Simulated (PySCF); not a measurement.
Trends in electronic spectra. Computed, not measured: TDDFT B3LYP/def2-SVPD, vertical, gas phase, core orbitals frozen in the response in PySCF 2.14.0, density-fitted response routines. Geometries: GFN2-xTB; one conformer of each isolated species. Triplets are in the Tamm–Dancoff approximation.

**Question.** Rank by computed S1–T1 gap, lowest first.
A. `CC#C[P@H](=O)CC`
B. `FC1=C[C@]1(C#N)F`
C. `N#C[SiH]1OCCCO1`
D. `C=CC(C(C)C)=O`
E. `C#C[SiH2]C[SiH2]C[SiH3]`

**Answer.** D (0.43 eV), C (0.57 eV), A (0.86 eV), E (1.05 eV), B (1.45 eV).

```csv
SMILES,S1−T1 (eV),S1 (eV),T1 (eV),S1 mainly,T1 mainly,f(S1)
C=CC(=O)C(C)C,0.43,3.57,3.14,H→L (98%),H→L (96%),0.000
N#C[SiH]1OCCCO1,0.57,6.50,5.94,H→L (99%),H-4→L (43%),0.001
CC#C[P@H](=O)CC,0.86,5.87,5.01,H→L (79%),H-1→L (29%),0.002
C#C[SiH2]C[SiH2]C[SiH3],1.05,6.14,5.09,H-1→L (50%),H→L (37%),0.000
N#C[C@]1(F)C=C1F,1.45,6.55,5.11,H→L (86%),H-1→L (68%),0.016
```

H and L stand for HOMO and LUMO. For `N#C[SiH]1OCCCO1`, `CC#C[P@H](=O)CC`, `C#C[SiH2]C[SiH2]C[SiH3]` and `N#C[C@]1(F)C=C1F` the leading configurations of S1 and T1 differ. Singlets come from full response and triplets from the Tamm–Dancoff approximation.

Cost: 5 timed runs behind this (TDDFT B3LYP/def2-SVPD; inputs of 8 to 19 atoms) took 16 to 76 s of wall time each (median 48 s), on one thread of Arm Neoverse V1 or Arm Neoverse V2 (where recorded). Some hosts were shared with other jobs.
